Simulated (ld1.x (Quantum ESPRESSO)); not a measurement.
Pseudopotential generation for Sm: TM, PBEsol, scalar-relativistic.

Input for ld1.x (Quantum ESPRESSO) 7.5:

```
&input
   title='Sm', zed=62., rel=1, dft='PBESOL', iswitch=3,
   config='[Xe] 4f6 5d0 6s1 6p0',
   nld=3, rlderiv=2.55, eminld=-6.0, emaxld=5.0, deld=0.02
 /
 &inputp
   pseudotype=2, tm=.true., lloc=-1, rcloc=2.05,
   nlcc=.true., rcore=2.00,
   file_pseudopw='Sm.UPF', file_wfcaegen='ae.wfc', file_wfcncgen='nc.wfc', file_beta='beta', file_chi='chi'
 /
3
5S  1  0   2.00   0.00  1.95  1.95  0.0
5P  2  1   6.00   0.00  2.35  2.35  0.0
5D  3  2   0.00   0.00  2.25  2.25  0.0
 &test
   configts(1)='5s2 5p6 5d0 6s1 6p0'
 /
```

Command:

```bash
ld1.x < Sm.in > Sm.out
```

Output (shortened: banner, matrices, multipoles, cross overlaps and the repeated all-electron block are left out):

```
Program LD1 v.7.5
     --------------------------- All-electron run ----------------------------

     Sm
     scalar relativistic calculation

     atomic number is 62.00
     dft =PBESOL   lsd =0 sic =0 latt =0  beta=0.20 tr2=1.0E-14
     Exchange-correlation= PBESOL
                           (   1   4  10   8   0   0   0)
     mesh =1259 r(mesh) =  99.27220 a.u. xmin = -7.00 dx = 0.01250
     1 Ry =  13.60569312 eV, c = 137.03599908

     n l     nl                  e(Ry)          e(Ha)          e(eV)
     1 0     1S 1( 2.00)     -3429.9121     -1714.9560    -46666.3310
     2 0     2S 1( 2.00)      -560.8778      -280.4389     -7631.1309
     2 1     2P 1( 6.00)      -500.4201      -250.2100     -6808.5619
     3 0     3S 1( 2.00)      -123.2171       -61.6085     -1676.4538
     3 1     3P 1( 6.00)      -104.3208       -52.1604     -1419.3565
     4 0     4S 1( 2.00)       -24.8247       -12.4123      -337.7569
     4 1     4P 1( 6.00)       -18.6150        -9.3075      -253.2694
     3 2     3D 1(10.00)       -78.7313       -39.3656     -1071.1934
     5 0     5S 1( 2.00)        -3.6364        -1.8182       -49.4761
     5 1     5P 1( 6.00)        -2.1613        -1.0807       -29.4061
     4 2     4D 1(10.00)        -9.9065        -4.9533      -134.7852
     4 3     4F 1( 6.00)        -0.6332        -0.3166        -8.6158
     5 2     5D 1( 0.00)        -0.5303        -0.2652        -7.2154
     6 0     6S 1( 1.00)        -0.6185        -0.3092        -8.4151
     6 1     6P 1( 0.00)        -0.3877        -0.1938        -5.2749

     final scf error:  4.6E-16 reached in  33 iterations

     Etot =  -20846.635297 Ry,  -10423.317649 Ha, -283632.922500 eV

     Ekin =   22283.790231 Ry,   11141.895115 Ha,  303186.411495 eV
     Encl =  -50731.636115 Ry,  -25365.818057 Ha, -690239.072606 eV
     Eh   =    8064.048122 Ry,    4032.024061 Ha,  109716.964082 eV
     Exc  =    -462.837535 Ry,    -231.418768 Ha,   -6297.225471 eV

     normalization and overlap integrals

     s(1S/1S) =  1.000000  <r> =   0.0227  <r2> =    0.0007  r(max) =   0.0144
     s(2S/2S) =  1.000000  <r> =   0.0970  <r2> =    0.0111  r(max) =   0.0819
     s(2P/2P) =  1.000000  <r> =   0.0855  <r2> =    0.0089  r(max) =   0.0662
     s(3S/3S) =  1.000000  <r> =   0.2550  <r2> =    0.0743  r(max) =   0.2341
     s(3P/3P) =  1.000000  <r> =   0.2534  <r2> =    0.0744  r(max) =   0.2283
     s(4S/4S) =  1.000000  <r> =   0.5793  <r2> =    0.3788  r(max) =   0.5408
     s(4P/4P) =  1.000000  <r> =   0.6134  <r2> =    0.4280  r(max) =   0.5615
     s(3D/3D) =  1.000000  <r> =   0.2310  <r2> =    0.0628  r(max) =   0.1869
     s(5S/5S) =  1.000000  <r> =   1.4090  <r2> =    2.2346  r(max) =   1.2654
     s(5P/5P) =  1.000000  <r> =   1.6562  <r2> =    3.1182  r(max) =   1.4339
     s(4D/4D) =  1.000000  <r> =   0.6710  <r2> =    0.5227  r(max) =   0.5903
     s(4F/4F) =  1.000000  <r> =   1.0059  <r2> =    1.3979  r(max) =   0.6129
     s(5D/5D) =  1.000000  <r> =   2.8209  <r2> =    9.5257  r(max) =   2.0862
     s(6S/6S) =  1.000000  <r> =   3.8971  <r2> =   17.0616  r(max) =   3.4396
     s(6P/6P) =  1.000000  <r> =   4.9707  <r2> =   27.7806  r(max) =   4.3617

     ------------------------ End of All-electron run ------------------------

     --------------------- Generating NC pseudopotential ---------------------

      Generating local potential from pseudized AE potential:
      Matching radius rcloc =   2.0500

      Local pseudo, rcloc= 2.060 Estimated cut-off energy=     5.72 Ry

      Computing core charge for nlcc:

       r > 2.01 : true rho core
       r < 2.01 : rho core = a sin(br)/r    a=   0.64  b=   1.26

      Integrated core pseudo-charge :   2.43

      Wfc   5S  rcut= 1.960  Using Troullier-Martins method

      Wfc   5P  rcut= 2.335  Using Troullier-Martins method

      Wfc   5D  rcut= 2.277  Using Troullier-Martins method

     ------------------- End of pseudopotential generation -------------------

     Computing logarithmic derivative in   2.56417
     Message from routine run_pseudo:
     Warning: convergence not achieved
     Computing logarithmic derivative in   2.56417
     Computing the partial wave expansion
     R is outside the sphere for l=    0 j= 0.00
     R is outside the sphere for l=    1 j= 0.00
     R is outside the sphere for l=    2 j= 0.00

     ---------------------- Testing the pseudopotential ----------------------

     Sm
     scalar relativistic calculation

     atomic number is 62.00   valence charge is 10.00
     dft =PBESOL   lsd =0 sic =0 latt =0  beta=0.20 tr2=1.0E-14
     mesh =1259 r(mesh) =  99.27220 xmin = -7.00 dx = 0.01250

     n l     nl             e AE (Ry)        e PS (Ry)    De AE-PS (Ry)
     1 0     5S   1( 2.00)       -3.63642       -3.63643        0.00000
     2 1     5P   1( 6.00)       -2.16131       -2.16131        0.00000
     3 2     5D   1( 0.00)       -0.53032       -0.53032       -0.00000
     2 0     6S   1( 1.00)       -0.61850       -0.62003        0.00153
     3 1     6P   1( 0.00)       -0.38770       -0.38933        0.00164

     eps = 4.6E-13  iter =201

     Etot =  -20846.635297 Ry,  -10423.317649 Ha, -283632.922500 eV
     Etotps =   -61.232887 Ry,     -30.616443 Ha,    -833.115867 eV

     Ekin =      15.378315 Ry,       7.689158 Ha,     209.232641 eV
     Encl =    -113.856206 Ry,     -56.928103 Ha,   -1549.092601 eV
     Ehrt =      41.194870 Ry,      20.597435 Ha,     560.484766 eV
     Ecxc =      -9.614831 Ry,      -4.807416 Ha,    -130.816445 eV
     (Ecc =      -0.981799 Ry,      -0.490899 Ha,     -13.358052 eV)
     Epseu=       5.664965 Ry,       2.832482 Ha,      77.075773 eV

     ---------------------- End of pseudopotential test ----------------------
```

ld1.x takes every shell without a wave as core, so the model core holds the 6s electrons as well and exchange and correlation see them twice. This cancels in the reference configuration, but the file is broken for other ones, and its errors say nothing about a proper core correction.

Generation and configuration tests took about 3.6 s on one core of a shared server CPU.

Transferability test of the new file with ld1.x, input:

```
&input
   title='Sm', zed=62., rel=1, dft='PBESOL', iswitch=2,
   config='[Xe] 4f6 5d0 6s1 6p0'
 /
 &test
   file_pseudo='Sm.UPF', nconf=8,
   configts(1)='5s2 5p6 5d0 6s1 6p0',
   configts(2)='5s2 5p6 5d0 6s2 6p0',
   configts(3)='5s2 5p6 5d0 6s0 6p0',
   configts(4)='5s2 5p6 5d0 6s1.5 6p0',
   configts(5)='5s2 5p6 5d0 6s0 6p1',
   configts(6)='5s2 5p6 5d0 6s1 6p1',
   configts(7)='5s2 5p5 5d0 6s2 6p0',
   configts(8)='5s2 5p6 5d1 6s0 6p0'
 /
```

```bash
ld1.x < Sm.test.in > Sm.test.out
```

Pseudopotential blocks of its output, shortened (energy terms left out; the distinct warnings before each block abridged to one line each):

```
     Warning: convergence not achieved
     ---------------------- Testing the pseudopotential ----------------------

     n l     nl             e AE (Ry)        e PS (Ry)    De AE-PS (Ry)
     1 0     5S   1( 2.00)       -3.63642       -3.63643        0.00000
     2 1     5P   1( 6.00)       -2.16131       -2.16131        0.00000
     3 2     5D   1( 0.00)       -0.53032       -0.53032       -0.00000
     2 0     6S   1( 1.00)       -0.61850       -0.62003        0.00153
     3 1     6P   1( 0.00)       -0.38770       -0.38933        0.00164

     eps = 1.1E-13  iter =201

     Etot =  -20846.635297 Ry,  -10423.317649 Ha, -283632.922500 eV
     Etotps =   -61.232887 Ry,     -30.616443 Ha,    -833.115867 eV

     ---------------------- End of pseudopotential test ----------------------

          Warning: convergence not achieved
     ---------------------- Testing the pseudopotential ----------------------

     n l     nl             e AE (Ry)        e PS (Ry)    De AE-PS (Ry)
     1 0     5S   1( 2.00)       -3.18243       -3.16508       -0.01735  !
     2 1     5P   1( 6.00)       -1.70850       -1.69388       -0.01463  !
     3 2     5D   1( 0.00)       -0.12488       -0.11104       -0.01384  !
     2 0     6S   1( 2.00)       -0.26463       -0.24808       -0.01654  !
     3 1     6P   1( 0.00)       -0.08758       -0.07360       -0.01398  !

     eps = 2.3E-12  iter =201

     Etot =  -20847.073605 Ry,  -10423.536802 Ha, -283638.885978 eV
     Etotps =   -61.662136 Ry,     -30.831068 Ha,    -838.956105 eV
     dEtot_ae =      -0.438308 Ry
     dEtot_ps =      -0.429250 Ry,   Delta E=      -0.009058 Ry

     ---------------------- End of pseudopotential test ----------------------

          Warning: convergence not achieved
     ---------------------- Testing the pseudopotential ----------------------

     n l     nl             e AE (Ry)        e PS (Ry)    De AE-PS (Ry)
     1 0     5S   1( 2.00)       -4.16597       -4.19139        0.02541  !
     2 1     5P   1( 6.00)       -2.68645       -2.70874        0.02229  !
     3 2     5D   1( 0.00)       -0.99661       -1.01905        0.02244  !
     2 0     6S   1( 0.00)       -1.00026       -1.03547        0.03521  !
     3 1     6P   1( 0.00)       -0.70976       -0.75515        0.04539  !

     eps = 2.4E-12  iter =201

     Etot =  -20845.827766 Ry,  -10422.913883 Ha, -283621.935472 eV
     Etotps =   -60.407678 Ry,     -30.203839 Ha,    -821.888328 eV
     dEtot_ae =       0.807532 Ry
     dEtot_ps =       0.825209 Ry,   Delta E=      -0.017677 Ry

     ---------------------- End of pseudopotential test ----------------------

          Warning: convergence not achieved
     ---------------------- Testing the pseudopotential ----------------------

     n l     nl             e AE (Ry)        e PS (Ry)    De AE-PS (Ry)
     1 0     5S   1( 2.00)       -3.39882       -3.38853       -0.01029  !
     2 1     5P   1( 6.00)       -1.92457       -1.91578       -0.00878  !
     3 2     5D   1( 0.00)       -0.31873       -0.31012       -0.00862  !
     2 0     6S   1( 1.50)       -0.43695       -0.42685       -0.01010  !
     3 1     6P   1( 0.00)       -0.23249       -0.22299       -0.00949  !

     eps = 2.7E-13  iter =201

     Etot =  -20846.898767 Ry,  -10423.449384 Ha, -283636.507194 eV
     Etotps =   -61.494089 Ry,     -30.747044 Ha,    -836.669697 eV
     dEtot_ae =      -0.263470 Ry
     dEtot_ps =      -0.261202 Ry,   Delta E=      -0.002268 Ry

     ---------------------- End of pseudopotential test ----------------------

          Warning: convergence not achieved
     ---------------------- Testing the pseudopotential ----------------------

     n l     nl             e AE (Ry)        e PS (Ry)    De AE-PS (Ry)
     1 0     5S   1( 2.00)       -3.72908       -3.73260        0.00352
     2 1     5P   1( 6.00)       -2.25176       -2.25410        0.00234
     3 2     5D   1( 0.00)       -0.59717       -0.59912        0.00195
     2 0     6S   1( 0.00)       -0.66624       -0.66870        0.00245
     3 1     6P   1( 1.00)       -0.43710       -0.43298       -0.00412

     eps = 1.3E-13  iter =201

     Etot =  -20846.405483 Ry,  -10423.202741 Ha, -283629.795714 eV
     Etotps =   -60.999713 Ry,     -30.499857 Ha,    -829.943379 eV
     dEtot_ae =       0.229815 Ry
     dEtot_ps =       0.233174 Ry,   Delta E=      -0.003359 Ry

     ---------------------- End of pseudopotential test ----------------------

          Warning: convergence not achieved
     ---------------------- Testing the pseudopotential ----------------------

     n l     nl             e AE (Ry)        e PS (Ry)    De AE-PS (Ry)
     1 0     5S   1( 2.00)       -3.28015       -3.27163       -0.00852  !
     2 1     5P   1( 6.00)       -1.80506       -1.79777       -0.00729  !
     3 2     5D   1( 0.00)       -0.19537       -0.18733       -0.00804  !
     2 0     6S   1( 1.00)       -0.31609       -0.30457       -0.01152  !
     3 1     6P   1( 1.00)       -0.13109       -0.11692       -0.01416  !

     eps = 2.5E-12  iter =201

     Etot =  -20846.892652 Ry,  -10423.446326 Ha, -283636.423994 eV
     Etotps =   -61.481005 Ry,     -30.740503 Ha,    -836.491690 eV
     dEtot_ae =      -0.257355 Ry
     dEtot_ps =      -0.248118 Ry,   Delta E=      -0.009237 Ry

     ---------------------- End of pseudopotential test ----------------------

          Warning: convergence not achieved
     ---------------------- Testing the pseudopotential ----------------------

     n l     nl             e AE (Ry)        e PS (Ry)    De AE-PS (Ry)
     1 0     5S   1( 2.00)       -3.96746       -4.01080        0.04334  !
     2 1     5P   1( 5.00)       -2.45963       -2.49396        0.03433  !
     3 2     5D   1( 0.00)       -0.72046       -0.72996        0.00951  !
     2 0     6S   1( 2.00)       -0.73046       -0.72602       -0.00444
     3 1     6P   1( 0.00)       -0.46127       -0.45420       -0.00708  !

     eps = 1.1E-11  iter =201

     Etot =  -20845.001598 Ry,  -10422.500799 Ha, -283610.694887 eV
     Etotps =   -59.577342 Ry,     -29.788671 Ha,    -810.591027 eV
     dEtot_ae =       1.633699 Ry
     dEtot_ps =       1.655545 Ry,   Delta E=      -0.021846 Ry

     ---------------------- End of pseudopotential test ----------------------

          ---------------------- Testing the pseudopotential ----------------------

     n l     nl             e AE (Ry)        e PS (Ry)    De AE-PS (Ry)
     1 0     5S   1( 2.00)       -3.49823       -3.49272       -0.00551  !
     2 1     5P   1( 6.00)       -2.03156       -2.02692       -0.00464
     3 2     5D   1( 1.00)       -0.43978       -0.44283        0.00305
     2 0     6S   1( 0.00)       -0.55188       -0.56296        0.01108  !
     3 1     6P   1( 0.00)       -0.33736       -0.34976        0.01239  !

     eps = 5.7E-15  iter = 77

     Etot =  -20846.534809 Ry,  -10423.267404 Ha, -283631.555288 eV
     Etotps =   -61.127073 Ry,     -30.563537 Ha,    -831.676197 eV
     dEtot_ae =       0.100488 Ry
     dEtot_ps =       0.105814 Ry,   Delta E=      -0.005326 Ry

     ---------------------- End of pseudopotential test ----------------------
```
